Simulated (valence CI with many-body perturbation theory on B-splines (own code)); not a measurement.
**Bh¹⁰²⁺: E2, M1, M2 decay**

Method: configuration interaction combined with many-body perturbation theory (CI+MBPT): three valence electrons over a frozen Dirac-Fock core [He], radial functions for each j: 11 s, 11 p, 9 d, 7 f, 5 g, 2 h, 1 i, with the one-electron correlation potential Σ1, the two-electron term Σ2, the three-electron term Σ3, Breit, model QED; selected CI, second order for the rest (own B-spline code, finite nucleus).

The last digits are not significant, and no measured levels were compared; by estimate large intervals hold to a few tenths of a per cent, small ones and those within an open d or f shell to about a per cent.

Lines 1 to 44 of 44 in falling wavelength, among levels below 2818.1 Ry, chosen from the decays that carry over 1 % of a level's rate. Wavelengths and rates use the calculated energies. Electric multipoles are in the length gauge, E1 and E2 with the static RPA response of the core. Weak lines are less certain than strong ones. Lines between different terms over intervals too small for the method are left out, as are lines whose strength nearly cancels. The highest levels of a list are the least certain.

Levels are named by their leading jj configuration (3d3/2^4 stands for four electrons in 3d with j = 3/2), which in mixed levels can hold well under half, so a name can repeat and another be missing. Letters in brackets count levels of one name in rising energy.

```csv
λ vac (Å),Upper,Lower,Type,A (s⁻¹),Branch %
1.423,(2s 2p1/2 2p3/2) J=3/2 [a],(2s 2p1/2^2) J=1/2,M1,3.13e+12,34.1
1.417,(2s 2p1/2 2p3/2) J=5/2,(2s 2p1/2^2) J=1/2,E2,1.02e+11,73.2
1.398,(2s 2p3/2^2) J=5/2,(2s 2p1/2 2p3/2) J=5/2,M1,2.58e+12,1.5
1.396,(2s^2 2p3/2) J=3/2,(2s^2 2p1/2) J=1/2,M1,2.71e+12,39.0
1.396,(2s^2 2p3/2) J=3/2,(2s^2 2p1/2) J=1/2,E2,1.33e+11,1.9
1.392,(2s 2p3/2^2) J=5/2,(2s 2p1/2 2p3/2) J=3/2 [a],M1,1.99e+12,1.1
1.338,(2s 2p1/2 2p3/2) J=5/2,(2s^2 2p1/2) J=1/2,M2,2.45e+10,17.5
0.6766,(2s 2p1/2 3p1/2) J=1/2 [a],(2s 2p1/2 2p3/2) J=3/2 [a],E2,1.87e+13,1.6
0.6748,(2s^2 3p1/2) J=1/2,(2s^2 2p3/2) J=3/2,E2,2.41e+13,25.5
0.6748,(2s^2 3p1/2) J=1/2,(2s^2 2p3/2) J=3/2,M1,3.28e+12,3.5
0.5950,(2s 2p1/2 3p3/2) J=5/2,(2s 2p1/2 2p3/2) J=3/2 [b],E2,3.74e+12,2.9
0.5945,(2p1/2^2 3p3/2) J=3/2,(2p1/2^2 2p3/2) J=3/2,E2,1.39e+13,1.1
0.5911,(2s 2p1/2 3p3/2) J=5/2,(2s 2p1/2 2p3/2) J=5/2,E2,8.12e+12,6.3
0.5910,(2s 2p1/2 3p3/2) J=3/2 [a],(2s 2p1/2 2p3/2) J=3/2 [a],E2,1.06e+13,2.0
0.5904,(2s^2 3p3/2) J=3/2,(2s^2 2p3/2) J=3/2,E2,1.46e+13,9.7
0.5900,(2s 2p1/2 3p3/2) J=5/2,(2s 2p1/2 2p3/2) J=3/2 [a],E2,1.57e+12,1.2
0.4357,(2s 2p1/2 4p3/2) J=5/2,(2s 2p1/2 2p3/2) J=5/2,E2,3.28e+12,1.3
0.4353,(2s^2 4p3/2) J=3/2,(2s^2 2p3/2) J=3/2,E2,5.89e+12,2.5
0.4324,(2s 2p1/2 4f7/2) J=7/2 [a],(2s 2p1/2 2p3/2) J=3/2 [b],E2,1.65e+13,1.0
0.4319,(2s 2p1/2 4f7/2) J=5/2,(2s 2p1/2 2p3/2) J=1/2,E2,4.25e+13,2.6
0.4318,(2s 2p1/2 4f7/2) J=7/2 [b],(2s 2p1/2 2p3/2) J=3/2 [b],E2,3.63e+13,2.3
0.4298,(2s 2p1/2 4f7/2) J=7/2 [a],(2s 2p1/2 2p3/2) J=3/2 [a],E2,4.91e+13,3.0
0.4298,(2s 2p1/2 4f7/2) J=9/2,(2s 2p1/2 2p3/2) J=5/2,E2,6.64e+13,4.1
0.4292,(2s^2 4f7/2) J=7/2,(2s^2 2p3/2) J=3/2,E2,6.60e+13,4.1
0.4175,(2s 2p1/2 3p3/2) J=3/2 [a],(2s 2p1/2^2) J=1/2,E2,6.88e+12,1.3
0.4171,(2s 2p1/2 3p3/2) J=5/2,(2s 2p1/2^2) J=1/2,E2,1.43e+13,11.0
0.4149,(2s^2 3p3/2) J=3/2,(2s^2 2p1/2) J=1/2,E2,1.87e+13,12.4
0.4149,(2s^2 3p3/2) J=3/2,(2s^2 2p1/2) J=1/2,M1,2.07e+12,1.4
0.4095,(2s 2p1/2 3d3/2) J=3/2 [a],(2s^2 2p1/2) J=1/2,E2,3.82e+13,1.4
0.4090,(2s 2p1/2 3d3/2) J=5/2,(2s^2 2p1/2) J=1/2,E2,1.13e+14,8.0
0.4088,(2p1/2^2 3d3/2) J=3/2,(2s 2p1/2^2) J=1/2,E2,1.49e+14,9.8
0.4012,(2s 2p1/2 3d5/2) J=5/2 [b],(2s^2 2p1/2) J=1/2,E2,1.54e+14,2.1
0.4011,(2p1/2^2 3d5/2) J=5/2,(2s 2p1/2^2) J=1/2,E2,1.49e+14,2.0
0.4011,(2s 2p1/2 3d5/2) J=3/2,(2s^2 2p1/2) J=1/2,E2,1.81e+14,2.5
0.3332,(2s 2p1/2 4p3/2) J=5/2,(2s 2p1/2^2) J=1/2,E2,7.13e+12,2.9
0.3318,(2s^2 4p3/2) J=3/2,(2s^2 2p1/2) J=1/2,E2,8.76e+12,3.7
0.3311,(2s 2p1/2 4f5/2) J=5/2 [a],(2s 2p1/2^2) J=1/2,E2,2.59e+13,1.5
0.3307,(2s 2p1/2 4f5/2) J=5/2 [b],(2s 2p1/2^2) J=1/2,E2,3.45e+13,2.0
0.3307,(2s 2p1/2 4f5/2) J=3/2,(2s 2p1/2^2) J=1/2,E2,5.99e+13,3.4
0.3293,(2s^2 4f5/2) J=5/2,(2s^2 2p1/2) J=1/2,E2,4.71e+13,2.7
0.3285,(2s 2p1/2 4d3/2) J=5/2,(2s^2 2p1/2) J=1/2,E2,2.75e+13,2.7
0.3284,(2p1/2^2 4d3/2) J=3/2,(2s 2p1/2^2) J=1/2,E2,3.53e+13,3.2
0.3263,(2s 2p1/2 4d5/2) J=5/2 [b],(2s^2 2p1/2) J=1/2,E2,3.60e+13,1.1
0.3263,(2s 2p1/2 4d5/2) J=3/2,(2s^2 2p1/2) J=1/2,E2,5.14e+13,1.6
```

The run behind this took 2 min on one thread of Arm Neoverse V1. The host was shared, so the time is rough.
